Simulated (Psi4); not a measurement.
Here is a job for Psi4 on the ethylmethylamine cation, with one C–H bond of the N-methyl group (the last H) stretched to 1.8 times its length.
```
memory 2 GB

molecule mol {
1 2
  C    -1.877613   -0.029676    0.298866
  C    -0.545275   -0.430394   -0.287759
  N     0.539405    0.313721    0.195587
  C     1.874214    0.141782   -0.208225
  H    -2.110709    1.010665    0.076320
  H    -2.668594   -0.647689   -0.115881
  H    -1.887195   -0.151160    1.381092
  H    -0.356561   -1.507756   -0.113931
  H    -0.572036   -0.364167   -1.392474
  H     0.347059    1.030119    0.889153
  H     2.281861    1.078881   -0.613592
  H     1.966553   -0.648446   -0.951828
  H     3.029114   -0.269604    1.345102
}

set basis 6-31g
set reference uhf
set stability_analysis check
set scf_type pk

energy('scf')
print_variables()
```

Q: Estimate the total energy that HF/6-31G in Psi4 1.11 returns for this input.

A: -172.845695 Ha

Q: Give the number of basis functions at the level HF/6-31G.

A: 54

Q: Estimate the nuclear repulsion energy that HF/6-31G returns for this input.

A: 131.8260 Eh

Q: Predict the <S^2> from HF/6-31G.

A: 1.225

These values belong to the state on which the SCF converged, which isn't shown to be the lowest.
